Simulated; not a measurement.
Program: an electronic-structure code.

Input:

```yaml
crystal:
  periodic: [false, false, false]
  atoms:
    - { symbol: Ge, position_ang: [0.09095, -0.06162, 0.055416] }
    - { symbol: C, position_ang: [-0.05612, 0.412421, 1.934021] }
    - { symbol: H, position_ang: [-1.055021, 0.194686, 2.309566] }
    - { symbol: H, position_ang: [0.656651, -0.14636, 2.560448] }
    - { symbol: H, position_ang: [0.133548, 1.471408, 2.079927] }
    - { symbol: C, position_ang: [1.922415, 0.273365, -0.616828] }
    - { symbol: H, position_ang: [2.654618, -0.328153, -0.076391] }
    - { symbol: H, position_ang: [2.015664, -0.019002, -1.670393] }
    - { symbol: H, position_ang: [2.233374, 1.316096, -0.542025] }
    - { symbol: H, position_ang: [-0.892412, 0.82468, -0.752891] }
    - { symbol: H, position_ang: [-0.244616, -1.550277, -0.154068] }
magnetization:
  spin_polarized: true
  initial_magnetization: 1
basis:
  gaussian: { orbitals: def2-SVP }
hamiltonian:
  xc: hf
md:
  timestep: 3.0
  n_steps: 25
  ensemble: nvt_langevin
  temperature: 1500.0
  initial_velocities: maxwell_boltzmann
  seed: 584260
  friction: 0.001
```

Launched with:

```bash
$ dft run input.yaml --threads 1 --pin off --max-ram 2048MiB --backend cpu --events-out ev --progress --plain --runs-dir out
```

Question: Does this input run?

Answer: The program refused the input.

```
Error: a molecule whose nuclei and cores have a total charge of 52 cannot have a net charge of 0 together with 1 unpaired electrons
```

The run behind this (11 atoms in its input) lasted 0.03 s of wall time on one thread of Intel Xeon at 2.6 GHz (Ice Lake). The host was shared, and the program was a development build.
